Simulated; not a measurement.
Results of a calculation; reference values are marked as such.
All-electron atom: Rf III in [Rn] 5f14 7p2 (not the ground configuration).

Level of theory: Dirac Kohn-Sham, LDA (Slater exchange, Perdew-Wang correlation), spin-unpolarised, spherical densities, point nucleus; open shells fill j = l - 1/2 first (a radial shooting solver on a logarithmic mesh with Libxc functionals).

Energy parts (Ry):
part                        energy
total                  -77517.8334
kinetic                103981.7665
electron-nucleus      -208477.9884
Hartree                 28152.7147
exchange-correlation    -1174.3262

Orbitals (lengths in bohr, moments of r in powers of bohr):
orbital  occ.  eigenvalue (Ry)      <r>
1s1/2       2        -11590.15  0.01120
2s1/2       2        -2275.105  0.04611
2p1/2       2        -2200.585  0.03661
2p3/2       4        -1671.188  0.04864
3s1/2       2        -596.8505   0.1212
3p1/2       2        -563.3473   0.1130
3p3/2       4        -437.4896   0.1345
3d3/2       4        -387.7995   0.1151
3d5/2       6        -364.4795   0.1211
4s1/2       2        -163.6675   0.2608
4p1/2       2        -148.1364   0.2575
4p3/2       4        -113.3536   0.2980
4d3/2       4        -89.77589   0.2905
4d5/2       6        -83.77751   0.3018
4f5/2       6        -52.68478   0.2827
4f7/2       8        -50.97992   0.2880
5s1/2       2        -39.98175   0.5246
5p1/2       2        -33.43983   0.5384
5p3/2       4        -24.06038   0.6224
5d3/2       4        -14.73544   0.6731
5d5/2       6        -13.37177   0.7010
6s1/2       2         -7.23054    1.139
6p1/2       2         -5.19766    1.251
6p3/2       4         -3.65036    1.510
5f5/2       6         -2.93073   0.9240
5f7/2       8         -2.70971   0.9524
7p1/2       2         -1.18232    3.252
7p3/2       0         -0.97512    3.781

The highest occupied level is 7p1/2 at -16.086 eV. Summed over all electrons, <r^2> = 66.89 bohr^2, which gives a Langevin (diamagnetic) susceptibility term of -53 x 10^-6 cm^3/mol.

The calculation behind this needed 0.24 s on one thread (processor not recorded).
